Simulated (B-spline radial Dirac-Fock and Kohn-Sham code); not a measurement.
## Fr²⁺: input and output of one calculation

ΔSCF core binding energies without Breit or QED terms, calculated with a radial B-spline solver. Keys: rel is the Hamiltonian (dirac, or spin-free x2c and nr, where L3 and M5 stand for the whole 2p and 3d shells), method is hf or an exchange,correlation pair (spin-unpolarised, also for the hole states), nuc the nuclear model, radius_factor scales its radius, rmax is the box in bohr, h the logarithmic mesh step, order the B-spline order, points the quadrature points per cell, c_factor scales the speed of light, and damp, ndamp, maxit and tol steer the iteration. The run stops when the commutator error falls below 10·tol·max(1, Z/10), or the numerical noise floor, and the energy has settled to about 1e-8 Ha; the virial ratio is −V/T.

Input (task.json):

```json
{"items": [{"Z": 87, "q": 2, "cfg": [[1, 0, 2], [2, 0, 2], [2, 1, 6], [3, 0, 2], [3, 1, 6], [3, 2, 10], [4, 0, 2], [4, 1, 6], [4, 2, 10], [4, 3, 14], [5, 0, 2], [5, 1, 6], [5, 2, 10], [6, 0, 2], [6, 1, 5]], "A": 223, "rrms": 5.6951, "do": "settings", "holes": ["K", "L3", "M5"],
  "settings": [{"rel": "dirac", "method": "hf", "nuc": "fermi", "radius_factor": 1.0, "rmax": 45.0, "h": 0.3, "order": 4, "points": 10, "c_factor": 1.0, "maxit": 89, "damp": 0.5, "ndamp": 3, "tol": 1e-08}]}]}
```

Command: `python xray2_run.py task.json out`

Ground-state iterations:

```
iter   energy (Ha)        error
   1   -24304.83885589  2.78e+00
   2   -24306.75467604  1.27e-01
   3   -24306.84306024  4.59e-02
   4   -24306.85132945  2.02e-02
   5   -24306.85271574  3.71e-03
   6   -24306.85280503  6.96e-04
   7   -24306.85280757  1.18e-04
   8   -24306.85280781  2.53e-05
   9   -24306.85280782  1.32e-06
  10   -24306.85280782  1.79e-07
```

The ground state converged in 10 iterations, with total energy -24306.85281 Ha, virial ratio 1.84039 and highest orbital energy -29.88 eV. ΔSCF binding energies: K (1s) 101753.9 eV, L3 (2p3/2) 15097.3 eV, M5 (3d5/2) 3025.0 eV.

Question: One setting is unsound. Which, and why?

Answer: order is too low for an accurate radial basis. With the default settings (Dirac Hartree-Fock): The ground state converged in 10 iterations, with total energy -24307.02589 Ha, virial ratio 1.84039 and highest orbital energy -29.88 eV. ΔSCF binding energies: K (1s) 101753.8 eV, L3 (2p3/2) 15097.1 eV, M5 (3d5/2) 3024.8 eV.
